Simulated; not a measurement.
Geometry (Å), basis def2-TZVPD:
```xyz
8

C     -2.43277     0.10580    -0.05190
C     -0.99923     0.58830    -0.06370
C     -0.11162    -0.35959     0.02597
Cl     1.76201    -0.03262     0.03417
H     -2.95617     0.42684    -0.96185
H     -2.98741     0.56220     0.77821
H     -2.57697    -0.99583     0.03120
H     -0.17189    -1.44577     0.10938
```

Output of a run of the program:

```
WARN dft: RAYON_NUM_THREADS=4 ignored (pool sized by the plan → 4); use --threads N
Functional definition: HSE06
integrals: 0.12 GiB planned
1034 factors; their error is unknown
integrals: 0.15 GiB planned
129 factors; integrals over basis functions are off by at most 1.1e-5 eV
mean field: 1.03 GiB planned
mean field evaluation 1: about -15684.6528 eV, gradient 4.7e1 eV
mean field evaluation 2: about -15638.9097 eV, gradient 1.1e2 eV
mean field evaluation 4: about -15690.2771 eV, gradient 7.5e0 eV
mean field evaluation 8: about -15690.4473 eV, gradient 6.3e-2 eV
mean field evaluation 16: about -15690.4668 eV, gradient 1.3e-4 eV
mean field -15690.46683762 eV, -576.6140209020 hartree, gradient 2.1e-5 eV, S^2 0.000000; 0 other end points of the search recorded, 0 dependent functions left out
the calculation of the forces begins
reference -15690.46688873 eV, -576.6140227804 hartree; 20, 20 occupied and 173, 173 virtual orbitals, 1034 factors
Total energy: -15690.46688873 eV, -576.6140227804 hartree
Atom 0 at    -2.432773     0.105799    -0.051905 Å, force     0.145152     0.031207     0.000178 eV/Å
Atom 1 at    -0.999228     0.588304    -0.063702 Å, force    -0.138006    -0.090975     0.004599 eV/Å
Atom 2 at    -0.111625    -0.359591     0.025968 Å, force     0.343122     0.109339    -0.002345 eV/Å
Atom 3 at     1.762012    -0.032618     0.034170 Å, force    -0.402682    -0.045564    -0.003685 eV/Å
Atom 4 at    -2.956169     0.426844    -0.961852 Å, force     0.003593     0.021469    -0.009269 eV/Å
Atom 5 at    -2.987408     0.562199     0.778213 Å, force     0.003320     0.022654     0.005961 eV/Å
Atom 6 at    -2.576974    -0.995831     0.031199 Å, force     0.040289     0.008300     0.000078 eV/Å
Atom 7 at    -0.171895    -1.445772     0.109377 Å, force     0.005211    -0.056431     0.004483 eV/Å
Dipole moment:    -0.098468    -0.470796     0.034854 e Å
```

### Question
Write an input that produces this run.

### Answer
One answer among several that fit: 
Input:
```yaml
crystal:
  periodic: [false, false, false]
  atoms:
    - {symbol: C, position_ang: [-2.43277278, 0.10579874, -0.05190472]}
    - {symbol: C, position_ang: [-0.99922782, 0.58830399, -0.06370154]}
    - {symbol: C, position_ang: [-0.11162489, -0.35959088, 0.02596769]}
    - {symbol: Cl, position_ang: [1.76201171, -0.03261829, 0.03417021]}
    - {symbol: H, position_ang: [-2.95616935, 0.42684390, -0.96185182]}
    - {symbol: H, position_ang: [-2.98740826, 0.56219915, 0.77821323]}
    - {symbol: H, position_ang: [-2.57697373, -0.99583124, 0.03119948]}
    - {symbol: H, position_ang: [-0.17189485, -1.44577189, 0.10937695]}
basis:
  gaussian:
    orbitals: def2-TZVPD
hamiltonian:
  xc: {name: HSE06}
total_charge: -1
output: {forces: true}
```
